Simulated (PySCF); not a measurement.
## 33S chemical shifts

- GFN2-xTB structure
- NMR shieldings at PBE0/pcSseg-1/GIAO
- run in PySCF 2.14
- non-relativistic, isolated molecule, a single conformation, equivalent nuclei averaged

Shieldings were converted by a linear fit to measured shifts: 33S: δ = 158.28 − 0.937σ (rms 33.3 ppm, 20 shifts vs sulfate, solution or neat liquid). Occasional misses reach two or three times the rms, and more in compound classes unlike the fitted ones.

Task: Give the 33S shifts of `O=S(=O)(Cl)CCC(F)(F)F`, `c1ccc(-c2cccs2)cc1`, `O=S(=O)(Cl)c1ccc(Cl)s1`.

Result: 
```
                                                         compound                environment  δ (ppm)
                                            O=S(=O)(Cl)CCC(F)(F)F            sulfonyl sulfur        2
                                               c1ccc(-c2cccs2)cc1       aromatic ring sulfur     -111
[O:1]=[S:2](=[O:3])([Cl:4])[c:5]1[cH:6][cH:7][c:8]([Cl:9])[s:10]1        S2: sulfonyl sulfur      -28
[O:1]=[S:2](=[O:3])([Cl:4])[c:5]1[cH:6][cH:7][c:8]([Cl:9])[s:10]1  S10: aromatic ring sulfur      -68
```

Task: Order these by 33S shift, lowest first.
A. CC[Si]1(CF)CSC1
B. c1ccc(-c2ccsc2)cc1
C. CC(C)([SiH3])C(=S)CF
D. CS(=O)(=O)COC(F)F
E. C=Cc1cccc2ccsc12

Result: A (-360 ppm, sulfide sulfur), E (-154 ppm, aromatic ring sulfur), B (-98 ppm, aromatic ring sulfur), D (-25 ppm, sulfone sulfur), C (546 ppm, thione sulfur).

Timing: 8 timed runs behind this (PBE0/pcSseg-1 NMR shielding; inputs of 12 to 19 atoms) needed 35 s to 1.7 min of wall time each (median 48 s), on one thread of various Arm Neoverse and Intel Xeon processors (where recorded). Some hosts were shared with other jobs, which can slow a run.
